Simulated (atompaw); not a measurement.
**Logarithmic derivatives: Cf, PAW (atompaw)**

- Element: californium
- Generator: atompaw 4.2.0.5
- Type: PAW
- Functional: LDA (PW92)
- Relativity: scalar-relativistic
- Frozen core: [Xe] 4f14 5d10
- Valence charge: 20
- Reference configuration: 5f10 6s2 6p6 6d0 7s2 7p0
- Partial waves: 6s (bound): rc 1.75 bohr; 7s (bound): rc 2.00 bohr; 6p (bound): rc 2.30 bohr; 7p (bound, empty): rc 2.60 bohr; 6d (bound, empty): rc 3.00 bohr; 6d channel at 1.15 Ry: rc 3.00 bohr; 5f (bound): rc 1.65 bohr; 5f channel at 2.9 Ry: rc 1.65 bohr
- Local potential: troulliermartins scheme with l = 4 at 1 Ry, radius 2.60 bohr
- Core correction: smooth core density matched at 2.65 bohr
- Augmentation charge: besselshape compensation charge, radius 2.75 bohr; PAW radius 3.00 bohr; waves and projectors: custom polynom gramschmidtortho

The phase is arctan(r·u′/u) with u = r·R(r), unwrapped; energies in Ry, scanned from -6 to 5 Ry. A pole is an energy at which the radial function vanishes at the test radius. The pseudo phase is shifted by a multiple of π to meet the all-electron one at the reference energy, and phase errors are pseudo minus all-electron; the curves can meet again beyond the range given. Levels narrower than the energy grid can be missing from the lists of poles.

```csv
channel,radius (bohr),reference energy (Ry),"poles, all-electron","poles, pseudo",unbroken range about the reference energy with phases within 0.05 rad,phase error 1 Ry above the reference energy (rad)
s,3.01,-0.31,"-4.13, 2.00","-4.13, 2.00",below 4.4,+0.000
p,3.01,-0.07,"-1.63, 3.86","-1.63, 3.65",below 4.8,-0.006
d,3.01,-0.07,0.89,0.89,the whole range,-0.000
f,3.01,-0.31,"-0.25, 3.83","-0.25, 3.84",the whole range,+0.001
```

Phases in the d channel:

```csv
E (Ry),all-electron,pseudo
-6.00,1.433,1.433
-5.52,1.427,1.427
-5.04,1.420,1.420
-4.56,1.412,1.412
-4.08,1.402,1.402
-3.60,1.390,1.390
-3.12,1.375,1.375
-2.64,1.356,1.356
-2.16,1.330,1.330
-1.68,1.290,1.290
-1.20,1.222,1.222
-0.72,1.064,1.064
-0.24,0.365,0.365
0.24,-1.190,-1.190
0.72,-1.517,-1.517
1.20,-1.641,-1.641
1.68,-1.732,-1.732
2.16,-1.840,-1.840
2.64,-2.037,-2.039
3.12,-2.645,-2.665
3.60,-3.910,-3.938
4.08,-4.362,-4.376
4.56,-4.517,-4.527
```

The atompaw run behind this took 13 s (wall time) on one thread (processor not recorded).
